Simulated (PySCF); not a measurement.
Unknown compound

Molecular formula: C7H12NPSi. Simulated spectra:

1H NMR (400 MHz, computed): δ 10.86 (m, 1H), 9.57 (m, 1H), 7.90 (m, 1H), 0.33 (s, 9H).

13C{1H} NMR (computed): δ 189.5 (CH), 173.2 (CH), 172.0 (C), 132.6 (CH), -1.4 (CH3, 3C).

PySCF 2.14.0 with density-fitted response routines calculation with GFN2-xTB geometry and shieldings: GIAO PBE0/pcSseg-1; non-relativistic Hamiltonian, one computed conformer, isolated molecule, rapidly exchanging positions averaged.

Chemical shifts δ = σref − σ; 1H (σref 31.72) and 13C (σref 186.93) against TMS, all at this level.

**Question.** What is the structure?

**Answer.** 
5 carbon signals for 7 carbons: some carbons are equivalent by symmetry or fast rotation. Carbon types of the structure: 1 × C, 3 × CH, 3 × CH3, which accounts for all hydrogens. δC 189.5: aromatic CH next to a ring nitrogen; the adjacent pyridine-type nitrogen withdraws density from it. δC 173.2, 132.6: aromatic CH. δC 172.0: substituted aromatic carbon next to a ring nitrogen. δC -1.4: methyl carbon bonded to Si; an electropositive neighbour leaves it electron-rich and shielded. δH 10.86: hydrogen on an aromatic CH next to a ring nitrogen; ring current plus the neighbouring ring nitrogen. δH 9.57, 7.90: hydrogen on an aromatic CH; it sits in the deshielding region of the aromatic ring current. δH 0.33: hydrogen on a methyl carbon bonded to Si; an electropositive neighbour shields it, as in TMS itself.

These data were computed for SMILES C[Si](C)(C)c1ccpcn1.

This is the structure that produced the data.

Splittings by 31P in the carbon and heteronuclear signals aren't shown, as no couplings were computed. Shifts are as computed. Against solution values, carbons near 30 ppm lie about +3 ppm off and those near 130 ppm about +5 ppm. Of 1211 compounds with measured shifts, 218 miss one by over three times the rms of a fit or turn the order of signals round; such compounds aren't used in these exercises. No couplings were computed; multiplicities are counted from neighbouring protons, with m where these are inequivalent, close in shift, in a saturated or five-membered ring or joined by F or P, and br s for small geminal =CH2 splittings.

Timing: the PBE0/pcSseg-1 NMR shielding run behind this (22 atoms in its input) took 2 min (wall time) on one thread (processor not recorded).
